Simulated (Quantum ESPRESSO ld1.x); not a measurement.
The numbers below are computed, except where a source is named.
Ionisation ladder of polonium, from Po LXVII to Po LXXXIV. Each ion is in the ground configuration listed by NIST, and IE = E(next ion) - E(this ion), with E = 0 for the bare nucleus. Code: ld1.x of Quantum ESPRESSO 7.5. Model: Dirac Kohn-Sham, BLYP, spin-unpolarised, spherical densities, point nucleus; open shells are shared between the two j in proportion to 2j + 1.

| species | configuration | E (hartree) | IE, Delta-SCF (eV) | IE, NIST (eV) | kind | error (eV) |
|---|---|---|---|---|---|---|
| Po LXVII | [Ar] | -17300.71 | 8040.1 | 7810 | theory | +230.1 |
| Po LXVIII | [Ne] 3s2 3p5 | -17005.24 | 8188.7 | 7950 | theory | +238.7 |
| Po LXIX | [Ne] 3s2 3p4 | -16704.31 | 8337.8 | 8100 | theory | +237.8 |
| Po LXX | [Ne] 3s2 3p3 | -16397.90 | 8487.1 | 8240 | theory | +247.1 |
| Po LXXI | [Ne] 3s2 3p2 | -16086.00 | 8636.6 | 9050 | theory | -413.4 |
| Po LXXII | [Ne] 3s2 3p1 | -15768.61 | 8785.8 | 9220 | theory | -434.2 |
| Po LXXIII | [Ne] 3s2 | -15445.74 | 9591.2 | 9550 | theory | +41.2 |
| Po LXXIV | [Ne] 3s1 | -15093.27 | 9733.4 | 9710 | theory | +23.4 |
| Po LXXV | [Ne] | -14735.58 | 21573 | 20670 | theory | +902.6 |
| Po LXXVI | [He] 2s2 2p5 | -13942.80 | 21980 | 21050 | theory | +930.2 |
| Po LXXVII | [He] 2s2 2p4 | -13135.04 | 22390 | 21470 | theory | +919.6 |
| Po LXXVIII | [He] 2s2 2p3 | -12312.24 | 22800 | 21860 | theory | +940.3 |
| Po LXXIX | [He] 2s2 2p2 | -11474.34 | 23211 | 24860 | theory | -1648.6 |
| Po LXXX | [He] 2s2 2p1 | -10621.34 | 23622 | 25360 | theory | -1738.3 |
| Po LXXXI | [He] 2s2 | -9753.26 | 26102 | 25990 | theory | +112.3 |
| Po LXXXII | [He] 2s1 | -8794.02 | 26448 | 26390.4 | theory | +57.8 |
| Po LXXXIII | [He] | -7822.06 | 105720 | 105064.3 | theory | +655.4 |
| Po LXXXIV | 1s1 | -3936.94 | 107130 | 106983.4 | theory | +146.1 |

Reference values: NIST Atomic Spectra Database (exp. = measured, semi-emp. = semi-empirical, theory = theoretical value adopted there). The ionisation energy per charge of the ion left behind rises most, in proportion, at Po LXXXIII ([He]), from 322.54 to 1273.7 eV. Spin polarisation and multiplet splitting are left out, so open shells lie too high by an amount that depends on their filling. Sharing an open shell by 2j + 1 raises it above the true ground level by a part of the spin-orbit splitting, which enters the differences from NIST. Nuclear size, the Breit interaction and QED, all absent here, shift the 1s and 2s values of heavy ions.

Beside tabulated values, note that spin-unpolarised runs miss the spin-polarisation part of the exchange energy of open shells.

Timing: 18 timed runs behind this needed 0.68 to 1.3 s of wall time each (median 0.89 s), on one thread (processor not recorded).
